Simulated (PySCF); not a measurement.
CH3Cl3Sn, singlet, at a GFN2-xTB geometry (such geometries of metal compounds can be far from the true shape) (all electrons, no relativity).

The PySCF input:
```python
from pyscf import gto, scf, dft

mol = gto.Mole()
mol.atom = '''
    C    -2.41212915   -0.34622344    0.10505406
    Sn   -0.21833744   -0.03133893    0.00950912
    Cl    0.79533054   -1.34150917   -1.62327159
    Cl    0.34073294    2.17314023   -0.47809076
    Cl    0.83990515   -0.54801165    2.01530413
    H    -2.58135026   -1.34002271    0.49965153
    H    -2.82167332    0.41302867    0.75911044
    H    -2.79879609   -0.25024899   -0.90155287
'''
mol.basis = '3-21g'
mol.verbose = 4
mol.build()

mf = dft.RKS(mol)
mf.xc = 'pbe'
mf.kernel()
```

Question: What does this run give for the dipole moment, HOMO-LUMO gap, HOMO energy, Mulliken (on the basis functions themselves) charges in atom order, nuclear repulsion energy?

Answer: 
| Quantity | Value |
|---|---|
| dipole moment | 4.20 D |
| HOMO-LUMO gap | 4.74 eV |
| HOMO energy | -7.93 eV |
| Mulliken (on the basis functions themselves) charges in atom order | C1 -0.92, Sn2 1.21, Cl3 -0.37, Cl4 -0.37, Cl5 -0.37, H6 0.27, H7 0.27, H8 0.27 |
| nuclear repulsion energy | 875.9731 Eh |
